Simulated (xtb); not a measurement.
C4H12N, charge +1, quintet, at a GFN2-xTB geometry of the parent state (a higher spin typed on purpose: for a closed-shell molecule this is an excited state); GFN2-xTB (xtb 6.7.1).

xtb was given this input:
```
$ xtb mol.xyz --gfn 2 --chrg 1 --uhf 4 --json

# file mol.xyz
17

C      2.32118577     0.48145458     0.31698878
C      0.96756250    -0.17322352     0.51847328
N      0.08849413     0.08751644    -0.65705893
C     -1.25486981    -0.56366406    -0.60952128
C     -2.15389824     0.08556691     0.42568360
H      2.82837580     0.08491368    -0.55958623
H      2.95005381     0.28265233     1.17969692
H      2.22997426     1.56038370     0.21639354
H      1.07575142    -1.25364395     0.62804078
H      0.48229329     0.22374059     1.41004296
H     -0.04377017     1.10424493    -0.74172856
H      0.59069458    -0.22438923    -1.49748750
H     -1.70677435    -0.47369107    -1.59925128
H     -1.11223351    -1.62257605    -0.38810757
H     -3.14459500    -0.35452648     0.35870007
H     -1.79437736    -0.07388486     1.43770990
H     -2.25473300     1.15335782     0.24524340
```

What the program printed (banner, timings and long lists left out):

```
   ID    Z sym.   atoms
    1    6 C      1, 2, 4, 5
    2    7 N      3
    3    1 H      6-17

           -------------------------------------------------
          |                Calculation Setup                |
           -------------------------------------------------

           -------------------------------------------------
          |                 G F N 2 - x T B                 |
           -------------------------------------------------

          ...................................................
          :                      SETUP                      :
          :.................................................:
          :  # basis functions                  32          :
          :  # atomic orbitals                  32          :
          :  # shells                           22          :
          :  # electrons                        32          :
          :  max. iterations                   250          :
          :  Hamiltonian                  GFN2-xTB          :
          :  restarted?                      false          :
          :  GBSA solvation                  false          :
          :  PC potential                    false          :
          :  electronic temp.          300.0000000     K    :
          :  accuracy                    1.0000000          :
          :  -> integral cutoff          0.2500000E+02      :
          :  -> integral neglect         0.1000000E-07      :
          :  -> SCF convergence          0.1000000E-05 Eh   :
          :  -> wf. convergence          0.1000000E-03 e    :
          :  Broyden damping             0.4000000          :
          :  net charge                          1          :
          :  unpaired electrons                  4          :
          ...................................................

 iter      E             dE          RMSdq      gap      omega  full diag
   1    -16.5048953 -0.165049E+02  0.259E+00    0.30       0.0  T
   2    -16.5224070 -0.175116E-01  0.188E+00    0.29       1.0  T
   3    -16.5007550  0.216520E-01  0.129E+00    0.11       1.0  T
   4    -16.4069430  0.938120E-01  0.198E+00    0.21       1.0  T
   5    -16.5395625 -0.132620E+00  0.485E-01    0.16       1.0  T
   6    -16.5426714 -0.310887E-02  0.316E-01    0.16       1.0  T
   7    -16.5428974 -0.225967E-03  0.246E-01    0.15       1.0  T
   8    -16.5433485 -0.451102E-03  0.167E-01    0.15       1.0  T
   9    -16.5437340 -0.385533E-03  0.714E-02    0.16       1.0  T
  10    -16.5438023 -0.682747E-04  0.489E-02    0.15       1.0  T
  11    -16.5438249 -0.226296E-04  0.256E-02    0.15       1.0  T
  12    -16.5438314 -0.648450E-05  0.110E-02    0.15       2.2  T
  13    -16.5438330 -0.162278E-05  0.167E-03    0.15      14.5  T
  14    -16.5438331 -0.321270E-07  0.423E-04    0.15      57.4  T
  15    -16.5438331 -0.249290E-08  0.146E-04    0.15     166.4  T

   *** convergence criteria satisfied after 15 iterations ***

         :::::::::::::::::::::::::::::::::::::::::::::::::::::
         ::                     SUMMARY                     ::
         :::::::::::::::::::::::::::::::::::::::::::::::::::::
         :: total energy             -16.294684549209 Eh    ::
         :: gradient norm              0.727100403348 Eh/a0 ::
         :: HOMO-LUMO gap              0.153757060267 eV    ::
         ::.................................................::
         :: SCC energy               -16.543821175660 Eh    ::
         :: -> isotropic ES            0.091189015824 Eh    ::
         :: -> anisotropic ES         -0.014870235947 Eh    ::
         :: -> anisotropic XC          0.015023568720 Eh    ::
         :: -> dispersion             -0.006957524739 Eh    ::
         :: repulsion energy           0.249136626450 Eh    ::
         :: add. restraining           0.000000000000 Eh    ::
         :: total charge               1.000000000859 e     ::
         :::::::::::::::::::::::::::::::::::::::::::::::::::::

[...]
        29                          0.0853358               2.3221
       ...                                ...                  ...
        32                          0.1356376               3.6909
      -------------------------------------------------------------
                  HL-Gap            0.0056505 Eh            0.1538 eV
             Fermi-level           -0.3532725 Eh           -9.6130 eV

     #   Z          covCN         q      C6AA      α(0)
     1   6 C        3.752    -0.127    22.994     6.838
     2   6 C        3.732    -0.114    22.782     6.813
     3   7 N        3.530    -0.290    27.467     7.784
     4   6 C        3.732    -0.101    22.518     6.773
     5   6 C        3.752    -0.120    22.860     6.818
     6   1 H        0.925     0.138     1.474     1.899
     7   1 H        0.925     0.085     1.925     2.170
     8   1 H        0.925     0.139     1.471     1.897
     9   1 H        0.924     0.171     1.260     1.755
    10   1 H        0.925     0.173     1.244     1.744
    11   1 H        0.859     0.195     1.131     1.666
    12   1 H        0.859     0.169     1.277     1.770
    13   1 H        0.924     0.168     1.279     1.769
    14   1 H        0.924     0.160     1.324     1.799
    15   1 H        0.925     0.069     2.094     2.263
    16   1 H        0.925     0.155     1.359     1.823
    17   1 H        0.925     0.129     1.543     1.942

 Mol. C6AA /au·bohr⁶  :       1494.497393
 Mol. C8AA /au·bohr⁸  :      31355.210470
 Mol. α(0) /au        :         57.523534

Wiberg/Mayer (AO) data.
largest (>0.10) Wiberg bond orders for each atom

 ---------------------------------------------------------------------------
     #   Z sym  total        # sym  WBO       # sym  WBO       # sym  WBO
 ---------------------------------------------------------------------------
     1   6 C    3.949 --     2 C    1.103     7 H    0.890     8 H    0.852
                             6 H    0.843
     2   6 C    3.549 --     1 C    1.103     9 H    0.789    10 H    0.781
                             3 N    0.562
     3   7 N    3.119 --    12 H    0.797    11 H    0.784     4 C    0.689
                             2 C    0.562
     4   6 C    3.638 --     5 C    1.092    14 H    0.795    13 H    0.727
                             3 N    0.689
     5   6 C    3.951 --     4 C    1.092    15 H    0.926    17 H    0.890
                            16 H    0.815
     6   1 H    0.971 --     1 C    0.843
     7   1 H    0.974 --     1 C    0.890
     8   1 H    0.972 --     1 C    0.852
     9   1 H    0.949 --     2 C    0.789
    10   1 H    0.949 --     2 C    0.781
    11   1 H    0.931 --     3 N    0.784
    12   1 H    0.944 --     3 N    0.797
    13   1 H    0.918 --     4 C    0.727
    14   1 H    0.953 --     4 C    0.795
    15   1 H    0.986 --     5 C    0.926
    16   1 H    0.964 --     5 C    0.815
    17   1 H    0.973 --     5 C    0.890
 ---------------------------------------------------------------------------

Topologies differ in total number of bonds
Writing topology from bond orders to xtbtopo.mol

molecular dipole:
                 x           y           z       tot (Debye)
 q only:        0.026       0.014       0.108
   full:        0.060       0.045       0.053       0.233
molecular quadrupole (traceless):
                xx          xy          yy          xz          yz          zz
 q only:        8.275       1.911      -4.639       0.597       0.502      -3.636
  q+dip:        6.897       1.226      -3.486       0.591       0.901      -3.410
   full:        7.687       1.386      -4.179       0.844       0.665      -3.507

           -------------------------------------------------
          | TOTAL ENERGY              -16.294684549209 Eh   |
          | GRADIENT NORM               0.727100403348 Eh/α |
          | HOMO-LUMO GAP               0.153757060267 eV   |
           -------------------------------------------------

normal termination of xtb
```
